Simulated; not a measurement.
A set of 12 reactions (group exchange), with CCSD(T)/CBS values in kJ/mol:

```
                                                                  reaction      ΔE
         `[SiH3]N[SiH2][SeH]` + `N=CCl` → `N=C(Cl)[SeH]` + `[SiH3]N[SiH3]`   110.0
          `OC1=C(CCl)C1` + `[CH3][InH2]` → `[CH3][InH][CH2]Cl` + `OC1=CC1`   -10.8
                             `COCOC(C)=O` + `CC#N` → `COCCC#N` + `CC(=O)O`   -10.1
`F[C](F)(F)[SnH3]` + `[SiH3]/N=C\S` → `[SiH3]/N=[CH]\[SnH3]` + `FC(F)(F)S`    31.0
               `CSB(N)F` + `C#C/C=C\[SiH3]` → `NB(F)/C=C/[SiH3]` + `C#CSC`    62.1
           `C[SiH2][TeH]` + `[F][GaH][Cl]` → `C[SiH2][Ga]([F])[Cl]` + H₂Te    33.6
                                     `CBS` + `CCC(C)N` → `CBC(C)N` + `CCS`   119.4
           `C=C(N)[SiH2][SiH3]` + `C=CCl` → `[SiH3][SiH2]Cl` + `C=CC(=C)N`  -148.6
              `[F][Al]([Cl])[GeH3]` + CH₃OH → `O[CH2][Al]([F])[Cl]` + GeH₄    53.8
           `F[Si](F)(F)Br` + `F[SiH](F)F` → `F[Si](F)(F)[Si](F)(F)F` + HBr   120.9
                             `N=C(S)[TeH]` + `C#CS` → `SC#C[TeH]` + `N=CS`   -11.4
           `C=[CH][AlH][OH]` + `CC(O)CF` → `C=[CH][Al]([OH])[OH]` + `CCCF`  -209.5
```

Computed with an electronic-structure code on PBE0-D4/def2-TZVP structures; ΔE is electronic, products minus reactants. CCSD(T)/CBS is the MP2 limit (def2-TZVPP, def2-QZVPP) plus CCSD(T) − MP2 in def2-TZVPP, frozen cores. This one scheme is used for every species. Double bonds are as drawn, so ΔE can hold a change between cis and trans. DFT in def2-TZVPP. B3LYP here is the variant with VWN-RPA as its local correlation; programs differ in this. def2 core potentials past Kr. For Br, Ga, Ge, In, Se, Sn, Te outer-core shells are correlated without core-valence functions, which leaves a few kJ/mol of doubt a bond. Scalar relativity is left out up to krypton. Each species was taken in one conformer, which may not be the lowest.

Problem. Give the mean, mean absolute and largest difference (level minus CCSD(T)/CBS, kJ/mol) for: PBE0-D4, B3LYP-D4, PBE, PBE0, B3LYP, HF/def2-TZVPP, MP2/def2-TZVPP, SCS-MP2/def2-TZVPP, CCSD(T)/def2-TZVPP, HF/def2-QZVPP, MP2/def2-QZVPP, HF/CBS(def2), MP2/CBS(def2), CCSD/CBS(def2). (An estimate is asked.)

Solution. Computed: 
```
             level  mean  mean absolute  largest
           PBE0-D4   0.9            5.3     15.9
          B3LYP-D4  -0.5            6.2     14.5
               PBE  -0.3            8.5    -20.4
              PBE0   0.4            5.3     15.1
             B3LYP  -1.5            6.5     13.4
     HF/def2-TZVPP   0.5            7.9     18.3
    MP2/def2-TZVPP   0.3            4.6      7.3
SCS-MP2/def2-TZVPP  -0.4            3.2     -7.8
CCSD(T)/def2-TZVPP  -0.4            3.2      6.9
     HF/def2-QZVPP   0.4            8.1     17.9
    MP2/def2-QZVPP   0.5            4.3     10.0
      HF/CBS(def2)   0.4            8.2     17.8
     MP2/CBS(def2)   0.7            4.6     11.4
    CCSD/CBS(def2)  -0.4            1.6      3.4
```

The largest T1 diagnostic in the set is 0.015, for `[SiH3]/N=C\S` (customary mark 0.02).

CCSD(T)/CBS is a level of theory with its own doubt, and the functionals carry their triple-zeta basis error, so these figures describe this set and don't rank the functionals.

Wall-clock times of runs on species here (2 to 16 atoms): PBE0-D4/def2-TZVPP single point (48 runs), 0.25 to 12 s each on 2 to 4 threads, plus one NVIDIA H100 GPU for one of the runs; B3LYP-D4/def2-TZVPP single point (48 runs), 0.35 to 16 s each on 2 to 4 threads, plus one NVIDIA H100 GPU for one of the runs; PBE0-D4/def2-TZVP relaxation (48 runs), 1.4 to 96 s each on 2 to 4 threads, plus one NVIDIA H100 GPU for 4 of the runs; CCSD(T)/def2-QZVPP single point (9 runs), 3 s to 2.2 min each on 2 to 4 threads, plus one NVIDIA H100 GPU for 2 of the runs; CCSD(T)/def2-TZVPP single point (48 runs), 0.75 s to 15 min each on 2 to 4 threads, plus one NVIDIA H100 GPU for 5 of the runs; PBE0-D4/def2-TZVP vibrational analysis (37 runs), 1.5 s to 6.6 min each on 2 to 4 threads, plus one NVIDIA H100 GPU for 3 of the runs. They ran on various AMD EPYC, Arm Neoverse and Intel Xeon processors (where recorded). Some hosts and some GPUs were shared, and the program was a development build.
